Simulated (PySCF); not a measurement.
## Relativistic effects on the NMR shieldings of `B(OC)Br`, CH4BBrO

Bonds (- single, = double, # triple, : aromatic): C1-O2 1.408 Å, O2-B3 1.329 Å, B3-Br4 1.935 Å. C1 carries H5, H6, H7; B3 carries H8.

Method: GIAO shieldings at PBE0/pcJ-1 (dyall-v2z on Br), no solvent, finite nuclei, structure from PBE0-D3(BJ)/def2-SVP; PySCF 2.14 with density-fitted X2C routines.

Equivalent atoms are averaged.

Isotropic shieldings, Schrödinger Hamiltonian:
| atoms | σ (ppm) |
| --- | --- |
| Br4 | 2368 |
| O2 | 146.2 |
| C1 | 129.3 |
| B3 | 59.9 |
| H5/H6/H7 | 27.27 |
| H8 | 25.66 |

**Question.** How do these values change with scalar relativity and with spin–orbit coupling?

**Answer.** 
```
   atoms  place against the nearest atom past Zn  scalar change  spin change  σ, full (ppm)
     Br4                                  itself             +4         +293           2666
      O2                            2 bonds away           +0.3         +5.3          151.7
      C1                            3 bonds away            0.0         +0.1          129.4
      B3                                  bonded           -0.3         +7.0           66.6
H5/H6/H7                            4 bonds away          -0.01        +0.01          27.27
      H8                            2 bonds away          -0.02        -0.89          24.75
```

Scalar change: spin-free X2C less non-relativistic. Spin change: spin–orbit X2C less spin-free X2C; at a heavy nucleus it also holds the spin-dependent field terms, which shield all compounds of the element alike (a few ppm at F already). Among H and C the largest spin change is at H8 (2 bonds away): deshielded by 0.89 ppm, so its chemical shift rises against a spin-free estimate.

**Question.** How much does spin–orbit coupling lower the total energy, and what happens to the HOMO–LUMO gap?

**Answer.** With screened-nuclear spin–orbit coupling the energy falls by 2.1 eV, nearly all of it in the cores of the heavy atoms; the gap goes from 7.85 to 7.79 eV.

Run times: 3 timed runs behind this (PBE0/pcJ-1 Br:dyall-v2z NMR shielding; inputs of 8 atoms) took 18 to 58 s of wall time each, on one thread of Arm Neoverse V2. The hosts were shared, so the times are rough.
